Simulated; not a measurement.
AgF, singlet, geometry from GFN2-xTB (such geometries of metal compounds can be far from the true shape) (core potentials on Ag).

Here is a job for the program.
Input:
```yaml
crystal:
  periodic: [false, false, false]
  atoms:
    - {symbol: Ag, position_ang: [-0.00000000, -0.00000000, -0.31678464]}
    - {symbol: F, position_ang: [0.00000000, 0.00000000, 1.65431980]}
basis:
  gaussian:
    orbitals: def2-TZVP
hamiltonian:
  xc: b3lyp
```

### Question
What total energy does the program with B3LYP/def2-TZVP give?

### Answer
-246.9168 Eh

### Question
Predict the number of basis functions from B3LYP/def2-TZVP.

### Answer
71
